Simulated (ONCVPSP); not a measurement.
## How hard is this Tm (Z = 69) ONCV potential?

Tm, optimised norm-conserving Vanderbilt (ONCV), made with ONCVPSP 4.0.1 (LDA (Perdew-Zunger), scalar-relativistic). Core [Kr] 4d10, reference 4f13 5s2 5p6 6s2. Waves: 5s+6s: rc 2.15 bohr, ncon 4, nbas 8, qcut 4.7 1/bohr, 2 projectors; 5p: rc 1.90 bohr, ncon 4, nbas 8, qcut 8.5 1/bohr, 3 projectors, debl 2.8 Ha; d scattering state at 0.43 Ha: rc 1.65 bohr, ncon 4, nbas 9, qcut 6.4 1/bohr, 2 projectors, debl 1.5 Ha; 4f: rc 1.15 bohr, ncon 4, nbas 8, qcut 13.2 1/bohr, 2 projectors, debl 1.2 Ha. Local part: polynomial inside 1.15 bohr (lpopt 3, dvloc0 0 Ha). Core correction: Teter function fitted to the true core (icmod 2), fcfact 0.45.

In the d channel the program set the typed energies aside and used 0.050, 1.550 Ha.

Q: For each optimised wave give the share of its norm inside rc, the residual kinetic energy above qcut (Ha) and the cutoffs (Ha) for errors of 10, 1, 0.1 and 0.01 mHa per electron.

A:

```json
{"wave": "5s", "norm inside rc": "0.971", "residual KE": "4.4e-05", "10 mHa": "3.5", "1 mHa": "6.5", "0.1 mHa": "10.0", "0.01 mHa": "32.9"}
{"wave": "6s", "norm inside rc": "0.070", "residual KE": "6.9e-05", "10 mHa": "2.7", "1 mHa": "6.7", "0.1 mHa": "10.7", "0.01 mHa": "30.1"}
{"wave": "5p", "norm inside rc": "0.810", "residual KE": "1.7e-08", "10 mHa": "12.4", "1 mHa": "19.4", "0.1 mHa": "24.3", "0.01 mHa": "28.1"}
{"wave": "p projector 2", "norm inside rc": "0.105", "residual KE": "9.0e-08", "10 mHa": "12.5", "1 mHa": "20.8", "0.1 mHa": "25.9", "0.01 mHa": "29.9"}
{"wave": "p projector 3", "norm inside rc": "0.123", "residual KE": "5.2e-07", "10 mHa": "17.6", "1 mHa": "25.1", "0.1 mHa": "29.5", "0.01 mHa": "32.6"}
{"wave": "d projector 1", "norm inside rc": "0.255", "residual KE": "4.7e-06", "10 mHa": "7.3", "1 mHa": "10.2", "0.1 mHa": "12.6", "0.01 mHa": "15.0"}
{"wave": "d projector 2", "norm inside rc": "0.214", "residual KE": "4.7e-05", "10 mHa": "8.8", "1 mHa": "11.9", "0.1 mHa": "15.2", "0.01 mHa": "123.5"}
{"wave": "4f", "norm inside rc": "0.823", "residual KE": "7.5e-04", "10 mHa": "75.7", "1 mHa": "86.2", "0.1 mHa": "207.0", "0.01 mHa": "not reached"}
{"wave": "f projector 2", "norm inside rc": "0.052", "residual KE": "1.8e-04", "10 mHa": "67.9", "1 mHa": "79.5", "0.1 mHa": "90.9", "0.01 mHa": "166.7"}
```

The occupied waves need 86 Ha and 207 Ha for 1 and 0.1 mHa. Note: no bound ghost flagged; GHOST(+) flagged for s at 61.4 eV. Tests left out (the all-electron energies of this program are off by 10 to 40 meV for near-neutral 4f atoms).

Run time: the ONCVPSP run behind this took 4.4 s of wall time on one thread (processor not recorded).
